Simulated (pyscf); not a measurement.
# HN=Hf(Cl)–Cl, singlet

Gas-phase minimum from PySCF at ωB97X-D3(BJ)/def2-SVP, one conformer. 

```xyz
5

N      1.3070    -0.5587     0.2228
Hf    -0.2943     0.0687    -0.3191
Cl    -0.2852     2.3718    -0.9108
Cl    -1.6229    -1.5232    -1.4843
H      2.2372    -0.9077     0.4357
```
Charge 0, spin multiplicity 1.

Bond lengths (Å): N1–Hf2 1.803, N1–H5 1.016, Hf2–Cl3 2.378, Hf2–Cl4 2.378. Angles (°): Hf2–N1–H5 174.5, N1–Hf2–Cl3 114.1, N1–Hf2–Cl4 114.2, Cl3–Hf2–Cl4 121.9.

Properties at ωB97X-D3(BJ)/def2-SVP:

- Harmonic wavenumbers, unscaled: 50, 103, 175, 367, 389, 554, 713, 962, 3669 cm⁻¹
- Zero-point energy: 10.0 kcal/mol
- Rotational symmetry number: 1
- Entropy of this conformer at 298 K and 1 atm, rigid rotor and harmonic oscillator, modes under 100 cm⁻¹ raised to 100: 347.6 J/(mol K)
- Dipole moment: 2.69 D

Single-point totals, which compare only within one level (frozen core for MP2 and CC):

| level | total energy (hartree) |
|---|---|
| ωB97X-D3(BJ)/def2-TZVP | -1024.03598 |
| PBE/def2-TZVP | -1023.55782 |
| r²SCAN/def2-TZVP | -1023.90955 |
| B3LYP-D3(BJ)/def2-TZVP | -1024.02951 |
| PBE0-D3(BJ)/def2-TZVP | -1023.59874 |
| M06-2X/def2-TZVP | -1023.82765 |
| ωB97M-D3(BJ)/def2-TZVP | -1024.05305 |
| HF/def2-TZVPP | -1021.71662 |
| MP2/def2-TZVPP | -1022.61929 |
| CCSD/def2-TZVPP | -1022.63721 |
| CCSD(T)/def2-TZVPP | -1022.68214 |

The lowest mode is so soft that the shape along it may change with the basis. The CCSD(T) − MP2 part came from the unnamed code, without density fitting, on the same reference. The frozen core leaves the outer d or s,p core shells of the metals and heavy elements correlated in the MP2 and CC values, and def2-TZVPP describes them poorly, so these totals are far from the basis limit. Elements past Kr carry the def2 core potentials, without spin-orbit coupling.
